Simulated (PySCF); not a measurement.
Molecule: SMILES CB(BCB)C, C3H11B3.

Mapped SMILES: `[BH2:1][CH2:2][BH:3][B:4]([CH3:5])[CH3:6]`; H(Xn) means a hydrogen on atom n.

Geometry PBE0-D3(BJ)/def2-SVP throughout; GIAO in PySCF, gas phase, one conformer, non-relativistic; equivalent atoms averaged; basis pcSseg-1.

For orientation, mPW1PW91 gives these absolute shieldings σ: B4 -0.2, B3 4.8, B1 21.2, C2 123.6, C5/C6 169.1, H(B3) 22.10, H(B1) 23.92, H(C2) 27.81, H(C5)/H(C6) 30.31 ppm.

A run gave: B4 0.0, B3 5.0, B1 20.0, C2 123.7, C5/C6 159.9, H(B3) 23.64, H(B1) 25.15, H(C2) 28.74, H(C5)/H(C6) 30.69 ppm (absolute shieldings σ).

Q: Which functional was used in that run?
A. KT3
B. KT2
C. WP04
D. B97-D

A: C. H(B3) tells them apart best: WP04 gives 23.64, B97-D gives 22.43, KT3 gives 22.36, KT2 gives 21.86 ppm.

Run times: 5 timed runs behind this (inputs of 17 atoms) took 12 to 22 s of wall time each (median 20 s), on one thread (processor not recorded).
